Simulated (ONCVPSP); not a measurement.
## How hard is this hafnium ONCV potential?

* Element: hafnium (Hf)
* Generator: ONCVPSP 4.0.1
* Type: optimised norm-conserving Vanderbilt (ONCV)
* Functional: PBE
* Relativity: scalar-relativistic
* Frozen core: [Kr] 4d10 4f14
* Valence charge: 12
* Reference configuration: 5s2 5p6 5d2 6s2
* Partial waves: 5s+6s: rc 1.75 bohr, ncon 3, nbas 8, qcut 5.8 1/bohr, 3 projectors, debl 1.4 Ha; 5p: rc 2.05 bohr, ncon 4, nbas 7, qcut 7.8 1/bohr, 1 projector; 5d: rc 3.00 bohr, ncon 4, nbas 8, qcut 5.9 1/bohr, 1 projector
* Local potential: polynomial inside 1.55 bohr (lpopt 4, dvloc0 0 Ha)
* Core correction: none

For each optimised wave give the share of its norm inside rc, the residual kinetic energy above qcut (Ha) and the cutoffs (Ha) for errors of 10, 1, 0.1 and 0.01 mHa per electron.

| wave | norm inside rc | residual KE | 10 mHa | 1 mHa | 0.1 mHa | 0.01 mHa |
| --- | --- | --- | --- | --- | --- | --- |
| 5s | 0.936 | 4.1e-05 | 8.8 | 12.8 | 15.8 | 61.0 |
| 6s | 0.051 | 3.2e-05 | 4.1 | 11.9 | 15.4 | 25.9 |
| s projector 3 | 0.098 | 1.8e-04 | 9.8 | 14.3 | 17.8 | 39.7 |
| 5p | 0.920 | 4.8e-08 | 7.6 | 9.8 | 18.0 | 22.2 |
| 5d | 0.728 | 4.9e-09 | 7.4 | 9.9 | 11.9 | 13.5 |

The occupied waves need 13 Ha and 18 Ha for 1 and 0.1 mHa. 1 of 4 tests not solved or not reliable.

The ONCVPSP run behind this took 4.7 s (wall time) on one thread (processor not recorded).
